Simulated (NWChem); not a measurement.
System: Si2H2, singlet; SMILES of its parts [SiH].[SiH]

Input file for NWChem:

```
start job
memory heap 200 mb stack 900 mb global 1100 mb
geometry units angstroms noautoz
  Si     0.106867     1.049803     0.375267
  Si    -0.106867    -1.049803     0.375267
  H      1.424126     1.794458     0.374729
  H     -1.424126    -1.794458     0.374729
end
basis spherical
  Si library def2-tzvpp
  H library def2-tzvpp
end
dft
  xc hfexch
  iterations 150
  mulliken
end
task dft gradient
```

Output (shortened):

```
             Northwest Computational Chemistry Package (NWChem) 7.3.0
             --------------------------------------------------------

 C2H symmetry detected

                             Geometry "geometry" -> ""
                             -------------------------

 Output coordinates in angstroms (scale by  1.889725989 to convert to a.u.)

  No.       Tag          Charge          X              Y              Z
 ---- ---------------- ---------- -------------- -------------- --------------
    1 Si                  14.0000    -0.07536985     1.05253327     0.00000000
    2 Si                  14.0000     0.07536985    -1.05253327     0.00000000
    3 H                    1.0000     1.09410608     2.01274595     0.00000000
    4 H                    1.0000    -1.09410608    -2.01274595     0.00000000

 Effective nuclear repulsion energy (a.u.)      63.6397689825

      Symmetry information
      --------------------

 Group name             C2h
 Group number             21
 Group order               4
 No. of unique centers     2

  xc_inp: hfexch multiplicative factor not found.

                                 NWChem DFT Module
                                 -----------------

 Summary of "ao basis" -> "ao basis" (spherical)
 ------------------------------------------------------------------------------
       Tag                 Description            Shells   Functions and Types
 ---------------- ------------------------------  ------  ---------------------
 Si                        def2-tzvpp               14       42   5s5p3d1f
 H                         def2-tzvpp                6       14   3s2p1d

      Symmetry analysis of basis
      --------------------------

        ag         38
        au         18
        bg         18
        bu         38

            General Information
            -------------------
          SCF calculation type: DFT
          Wavefunction type:  closed shell.
          No. of atoms     :     4
          No. of electrons :    30
           Alpha electrons :    15
            Beta electrons :    15
          Charge           :     0
          Spin multiplicity:     1
          Use of symmetry is: on ; symmetry adaption is: on
          Maximum number of iterations: 150
          AO basis - number of functions:   112
                     number of shells:    40
          Convergence on energy requested:  1.00D-06
          Convergence on density requested:  1.00D-05
          Convergence on gradient requested:  5.00D-04

              XC Information
              --------------
                     Hartree-Fock (Exact) Exchange  1.000

      Superposition of Atomic Density Guess
      -------------------------------------

 Sum of atomic energies:        -578.67043939

      Non-variational initial energy
      ------------------------------

 Total energy =    -578.953400
 1-e energy   =    -928.608858
 2-e energy   =     286.015688
 HOMO         =      -0.193154
 LUMO         =      -0.091557

      Symmetry analysis of molecular orbitals - initial
      -------------------------------------------------

  Numbering of irreducible representations:

     1 ag          2 au          3 bg          4 bu

  Orbital symmetries:

     1 bu          2 ag          3 ag          4 bu          5 ag
     6 bu          7 ag          8 bu          9 au         10 bg
    11 ag         12 bu         13 ag         14 bu         15 au
    16 ag         17 bg         18 bu         19 bu         20 ag
    21 ag         22 au         23 bu         24 ag         25 bu

     ---------------------------------------------
      Total Density - Mulliken Population Analysis
     ---------------------------------------------

    Atom       Charge   Shell Charges
 -----------   ------   -------------------------------------------------------
    1 Si  14    13.97   2.00  0.59  1.38  1.01  0.58  4.11  1.74  0.45  1.21  0.81  0.00  0.03  0.05  0.01
    2 Si  14    13.97   2.00  0.59  1.38  1.01  0.58  4.11  1.74  0.45  1.21  0.81  0.00  0.03  0.05  0.01
    3 H    1     1.03   0.21  0.52  0.29  0.00  0.01  0.00
    4 H    1     1.03   0.21  0.52  0.29  0.00  0.01  0.00

   convergence    iter        energy       DeltaE   RMS-Dens  Diis-err
 ---------------- ----- ----------------- --------- --------- ---------
 d= 0,ls=0.0,diis     1   -578.8796824294 -6.43D+02  1.78D-03  6.36D-02
 d= 0,ls=0.0,diis     2   -578.8963522991 -1.67D-02  7.65D-04  5.38D-03
 d= 0,ls=0.0,diis     3   -578.8983153671 -1.96D-03  2.75D-04  5.43D-04
 d= 0,ls=0.0,diis     4   -578.8985477734 -2.32D-04  6.63D-05  3.32D-05
 d= 0,ls=0.0,diis     5   -578.8985655405 -1.78D-05  2.85D-05  4.32D-06
  Resetting Diis
 d= 0,ls=0.0,diis     6   -578.8985686656 -3.13D-06  1.57D-05  7.22D-07
 d= 0,ls=0.0,diis     7   -578.8985690962 -4.31D-07  4.24D-06  3.46D-08

         Total DFT energy =     -578.898569096191
      One electron energy =     -929.377689875853
           Coulomb energy =      328.126081984974
    Exchange-Corr. energy =      -41.286730187787
 Nuclear repulsion energy =       63.639768982475

 Numeric. integr. density =        0.000000000000

                  Occupations of the irreducible representations
                  ----------------------------------------------

                     irrep           alpha         beta
                     --------     --------     --------
                     ag                6.0          6.0
                     au                2.0          2.0
                     bg                1.0          1.0
                     bu                6.0          6.0

                       DFT Final Molecular Orbital Analysis
                       ------------------------------------

 Vector   13  Occ=2.000000D+00  E=-4.716262D-01  Symmetry=ag
              MO Center=  3.0D-15,  2.4D-15, -1.1D-15, r^2= 3.9D+00
   Bfn.  Coefficient  Atom+Function         Bfn.  Coefficient  Atom+Function
  ----- ------------  ---------------      ----- ------------  ---------------
    16      0.229474  1 Si py                58     -0.229474  2 Si py
    86      0.202659  3 H  s                100      0.202659  4 H  s
    87      0.134406  3 H  s                101      0.134406  4 H  s
    15      0.121256  1 Si px                57     -0.121256  2 Si px
    85      0.112741  3 H  s                 99      0.112741  4 H  s

 Vector   14  Occ=2.000000D+00  E=-3.260401D-01  Symmetry=bu
              MO Center=  4.8D-15,  5.2D-15,  9.4D-16, r^2= 3.6D+00
   Bfn.  Coefficient  Atom+Function         Bfn.  Coefficient  Atom+Function
  ----- ------------  ---------------      ----- ------------  ---------------
     4      0.280815  1 Si s                 46     -0.280815  2 Si s
     5      0.277959  1 Si s                 47     -0.277959  2 Si s
    15     -0.267109  1 Si px                57     -0.267109  2 Si px
    18     -0.164317  1 Si px                60     -0.164317  2 Si px
     3     -0.161714  1 Si s                 45      0.161714  2 Si s

 Vector   15  Occ=2.000000D+00  E=-2.794679D-01  Symmetry=au
              MO Center=  3.1D-18, -1.5D-15,  1.8D-15, r^2= 3.1D+00
   Bfn.  Coefficient  Atom+Function         Bfn.  Coefficient  Atom+Function
  ----- ------------  ---------------      ----- ------------  ---------------
    17      0.321779  1 Si pz                59      0.321779  2 Si pz
    20      0.249003  1 Si pz                62      0.249003  2 Si pz
     8     -0.106532  1 Si pz                50     -0.106532  2 Si pz
    14      0.105080  1 Si pz                56      0.105080  2 Si pz
    11     -0.059195  1 Si pz                53     -0.059195  2 Si pz

 Vector   16  Occ=0.000000D+00  E=-2.113540D-02  Symmetry=ag
              MO Center=  1.3D-14, -7.9D-15, -7.6D-17, r^2= 5.2D+00
   Bfn.  Coefficient  Atom+Function         Bfn.  Coefficient  Atom+Function
  ----- ------------  ---------------      ----- ------------  ---------------
     5      0.392884  1 Si s                 47      0.392884  2 Si s
    18     -0.353371  1 Si px                60      0.353371  2 Si px
    19      0.282491  1 Si py                61     -0.282491  2 Si py
    16      0.216052  1 Si py                58     -0.216052  2 Si py
    15     -0.160498  1 Si px                57      0.160498  2 Si px

 Vector   17  Occ=0.000000D+00  E= 4.345169D-02  Symmetry=bg
              MO Center= -2.5D-14, -2.2D-14,  4.7D-15, r^2= 5.5D+00
   Bfn.  Coefficient  Atom+Function         Bfn.  Coefficient  Atom+Function
  ----- ------------  ---------------      ----- ------------  ---------------
    20      0.703742  1 Si pz                62     -0.703742  2 Si pz
    17      0.221804  1 Si pz                59     -0.221804  2 Si pz
    14      0.118203  1 Si pz                56     -0.118203  2 Si pz
     8     -0.093914  1 Si pz                50      0.093914  2 Si pz
    11     -0.056841  1 Si pz                53      0.056841  2 Si pz

 Vector   18  Occ=0.000000D+00  E= 1.113130D-01  Symmetry=bu
              MO Center=  2.8D-15, -5.4D-16,  2.3D-16, r^2= 8.2D+00
   Bfn.  Coefficient  Atom+Function         Bfn.  Coefficient  Atom+Function
  ----- ------------  ---------------      ----- ------------  ---------------
     5      3.124632  1 Si s                 47     -3.124632  2 Si s
    19     -1.417817  1 Si py                61     -1.417817  2 Si py
    87     -0.700184  3 H  s                101      0.700184  4 H  s
    18      0.463379  1 Si px                60      0.463379  2 Si px
    16     -0.340953  1 Si py                58     -0.340953  2 Si py

     ---------------------------------------------
      Total Density - Mulliken Population Analysis
     ---------------------------------------------

    Atom       Charge   Shell Charges
 -----------   ------   -------------------------------------------------------
    1 Si  14    13.95   2.00  0.59  1.38  0.96  0.56  4.11  1.73  0.46  1.28  0.72  0.00  0.05  0.08  0.01
    2 Si  14    13.95   2.00  0.59  1.38  0.96  0.56  4.11  1.73  0.46  1.28  0.72  0.00  0.05  0.08  0.01
    3 H    1     1.05   0.22  0.55  0.25  0.00  0.02  0.00
    4 H    1     1.05   0.22  0.55  0.25  0.00  0.02  0.00

     -------------------------------------------
      Total Density - Lowdin Population Analysis
     -------------------------------------------

    Atom       Charge   Shell Charges
 -----------   ------   -------------------------------------------------------
    1 Si  14    13.88   2.00  0.85  1.10  0.63  0.48  3.84  1.89  0.62  1.16  1.03  0.00  0.05  0.21  0.04
    2 Si  14    13.88   2.00  0.85  1.10  0.63  0.48  3.84  1.89  0.62  1.16  1.03  0.00  0.05  0.21  0.04
    3 H    1     1.12   0.23  0.48  0.32  0.01  0.08  0.00
    4 H    1     1.12   0.23  0.48  0.32  0.01  0.08  0.00

     Multipole analysis of the density
     ---------------------------------

     L   x y z        total         alpha         beta         nuclear
     -   - - -        -----         -----         ----         -------
     0   0 0 0     -0.000000    -15.000000    -15.000000     30.000000

     1   1 0 0     -0.000000     -0.000000     -0.000000      0.000000
     1   0 1 0     -0.000000     -0.000000     -0.000000      0.000000
     1   0 0 1      0.000000      0.000000      0.000000      0.000000

     2   2 0 0    -22.342328    -15.729973    -15.729973      9.117618
     2   1 1 0     -0.816309     -4.306142     -4.306142      7.795975
     2   1 0 1      0.000000      0.000000      0.000000      0.000000
     2   0 2 0    -16.686173    -78.195655    -78.195655    139.705137
     2   0 1 1      0.000000      0.000000      0.000000      0.000000
     2   0 0 2    -23.717059    -11.858529    -11.858529      0.000000

            General Information
            -------------------
          SCF calculation type: DFT
          Wavefunction type:  closed shell.
          No. of atoms     :     4
          No. of electrons :    30
           Alpha electrons :    15
            Beta electrons :    15
          Charge           :     0
          Spin multiplicity:     1
          Use of symmetry is: on ; symmetry adaption is: on
          Maximum number of iterations: 150
          AO basis - number of functions:   112
                     number of shells:    40
          Convergence on energy requested:  1.00D-06
          Convergence on density requested:  1.00D-05
          Convergence on gradient requested:  5.00D-04

              XC Information
              --------------
                     Hartree-Fock (Exact) Exchange  1.000

          Convergence Information
          -----------------------
          Convergence aids based upon iterative change in
          total energy or number of iterations.
          Levelshifting, if invoked, occurs when the
          HOMO/LUMO gap drops below (HL_TOL):  1.00D-02
          DIIS, if invoked, will attempt to extrapolate
          using up to (NFOCK): 10 stored Fock matrices.

                    Damping( 0%)  Levelshifting(0.5)       DIIS
                  --------------- ------------------- ---------------
          dE  on:    start            ASAP                start
          dE off:    2 iters        150 iters           150 iters

                            NWChem DFT Gradient Module
                            --------------------------

  charge          =   0.00
  wavefunction    = closed shell

  Using symmetry

                         DFT ENERGY GRADIENTS

    atom               coordinates                        gradient
                 x          y          z           x          y          z
   1 Si     -0.142428   1.988999   0.000000   -0.010837   0.000895   0.000000
   2 Si      0.142428  -1.988999   0.000000    0.010837  -0.000895   0.000000
   3 H       2.067561   3.803538   0.000000    0.009290   0.006712   0.000000
   4 H      -2.067561  -3.803538   0.000000   -0.009290  -0.006712   0.000000
```

Level: Hartree-Fock/def2-TZVPP. Low-valent species are run as closed-shell singlets; no triplet was tried in these runs. Structure relaxed at the PBE-D3(BJ)/def2-SVP level.
